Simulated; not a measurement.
Values are calculated unless marked as measured or tabulated.
Fm, 100 electrons, occupied as [Rn] 5f12 7s2. Level of theory: scalar-relativistic Kohn-Sham, SOGGA, spin-unpolarised, spherical densities, point nucleus (a radial shooting solver on a logarithmic mesh with Libxc functionals).

Normalised radial functions P(r) = r R(r), r in bohr:

```
   r/bohr * 6s, o 6d (the largest magnitude, 1.07, reaches the edge; | marks zero, & curves that meet)
0.0005919                             o *
0.0009876                             o *
 0.001635                             o  *
 0.002728                             o   *
 0.004552                             o   *
 0.007535                             o  *
  0.01257                             &
  0.02098                         *   o
  0.03473                        *    |o
  0.05795                             |*o
  0.09592                             | o     *
   0.1601                         *  o|
   0.2671                      *   o  |
   0.4421                             |  o           *
   0.7377                     *       |  o
    1.221  *                    o     |
    2.038                 o *         |
      3.4                  o         *|
    5.628                     o       *
    9.391                         o   *
    15.67                            o*
```

6s: eigenvalue -60.070 eV, 5 radial nodes at r = 0.0131, 0.0550, 0.142, 0.310, 0.661 bohr, <r> = 1.25 bohr, 90 % of the charge inside 1.78 bohr. 6d (empty): eigenvalue -0.422 eV, 3 radial nodes at r = 0.138, 0.362, 0.910 bohr, <r> = 4.28 bohr, 90 % of the charge inside 7.52 bohr.

Run time: the calculation behind this took 0.18 s (wall time) on one thread (processor not recorded).
